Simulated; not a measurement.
Start from `C[SiH](O)C=O` and change one atom or group to get `C[SiH](O)CF`.

PBE0-D4/def2-TZVP geometries, multiplicity 1. Each molecule was computed in one conformer, which needn't be the lowest.

```json
{"property": "LUMO energy (PBE0/def2-TZVPP) / eV", "`C[SiH](O)C=O`": "-1.66"}
{"property": "size of the dipole moment (B3LYP/def2-TZVPP) / D", "`C[SiH](O)C=O`": "2.24"}
{"property": "HOMO energy (ωB97M-V/def2-TZVPP) / eV", "`C[SiH](O)C=O`": "-9.46"}
{"property": "size of the dipole moment (ωB97M-V/def2-TZVPP) / D", "`C[SiH](O)C=O`": "2.23"}
{"property": "LUMO energy (PBE/def2-TZVPP) / eV", "`C[SiH](O)C=O`": "-2.82"}
{"property": "HOMO energy (PBE/def2-TZVPP) / eV", "`C[SiH](O)C=O`": "-5.67"}
```

(1) What does the change do to each property? (Best estimate.)

Answers

(1) The calculation gave: 
```tsv
property	`C[SiH](O)CF`	shift
LUMO energy (PBE0/def2-TZVPP) / eV	0.45	2.11
size of the dipole moment (B3LYP/def2-TZVPP) / D	0.85	-1.39
HOMO energy (ωB97M-V/def2-TZVPP) / eV	-10.45	-0.99
size of the dipole moment (ωB97M-V/def2-TZVPP) / D	0.84	-1.39
LUMO energy (PBE/def2-TZVPP) / eV	-0.49	2.33
HOMO energy (PBE/def2-TZVPP) / eV	-6.63	-0.96
```

With PBE0 the HOMO falls by 0.99 eV and the LUMO rises by 2.11 eV, so the gap widens by about 3.10 eV. PBE moves the HOMO by -0.96 eV and ωB97M-V by -0.99 eV. The zero-point energy changes by 29.5 kJ/mol with +3 modes. Dipoles are sizes alone; their direction can turn.

B3LYP here is the variant with VWN-RPA as its local correlation; programs differ in this.

Positive LUMOs are unbound, so they and the gaps depend on the basis.

Wall-clock times of runs on species here (11 to 12 atoms): PBE0-D4/def2-TZVPP single point (2 runs), 2.4 to 3.4 s each; B97M-V/def2-TZVPP single point (2 runs), 7.5 to 8.5 s each; wB97M-V/def2-TZVPP single point (2 runs), 9 to 12 s each; PBE0-D4/def2-TZVP relaxation (2 runs), 25 to 34 s each; PBE0-D4/def2-TZVP vibrational analysis (2 runs), 1.8 to 2.9 min each. They ran on 4 threads of Arm Neoverse V2 or Intel Xeon Platinum 8259CL. The hosts were shared with other jobs. The program was a development build.
